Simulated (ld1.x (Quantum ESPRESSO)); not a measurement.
Transferability test, TM potential for Ac

actinium, norm-conserving Troullier–Martins (Kleinman–Bylander form), made with ld1.x (Quantum ESPRESSO) 7.5 (PBE, scalar-relativistic). Core [Xe] 4f14 5d10, reference 6s2 6p6 6d1.5 7s1.5 7p0. Waves: 6s (bound): rc 1.84 bohr; 6p (bound): rc 2.95 bohr; 5f channel at -0.1 Ry: rc 3.30 bohr; 6d (bound): rc 3.55 bohr. Local part: the d channel. Core correction: a·sin(br)/r model core inside 1.55 bohr.

Occupied shells without a wave of their own: 7s. They enter only through the test configuration that unscreens the potential, and ld1.x also counts them in the model core charge.

Energies are relative to the spin-unpolarised reference configuration 6s2 6p6 6d1.5 7s1.5 7p0; without spin polarisation the order of configurations can differ from experiment.

ld1.x takes every shell without a wave as core, so the model core holds the 7s electrons as well and exchange and correlation see them twice. This cancels in the reference configuration, but the file is broken for other ones, and its errors say nothing about a proper core correction.

```csv
valence configuration,charge,ΔE all-electron (eV),error AE − PS (meV)
6s2 6p6 6d1 7s2 7p0,0,-0.859,+441
6s2 6p6 6d1 7s1 7p0,+1,5.400,-687
6s2 6p6 6d1 7s0 7p0,+2,16.650,-2928
6s2 6p6 6d1 7s0 7p1,+1,8.960,-2115
6s2 6p6 6d0 7s2 7p0,+1,4.264,+543
6s2 6p6 6d1 7s0 7p2,0,4.964,-1793
6s2 6p6 6d1 7s1.5 7p0,+0.5,1.679,-18
```

Levels in the configuration 6s2 6p6 6d1 7s1 7p0:

| level | all-electron (eV) | pseudo (eV) |
| --- | --- | --- |
| 6s | -46.370 | -46.780 |
| 6p | -25.874 | -26.259 |
| 6d | -7.447 | -7.781 |
| 7s | -8.672 | -10.254 |

These tests converged, but a pseudo level misses the all-electron one widely, so the file describes the atom poorly there or has found another state: 6s2 6p6 6d1 7s0 7p0: empty 7s by 3.0 eV; 6s2 6p6 6d1 7s0 7p1: empty 7s by 2.3 eV.

The potential misses its own reference levels by up to 0.9 eV.

Run time: the run behind this took 4 s on one thread (processor not recorded).
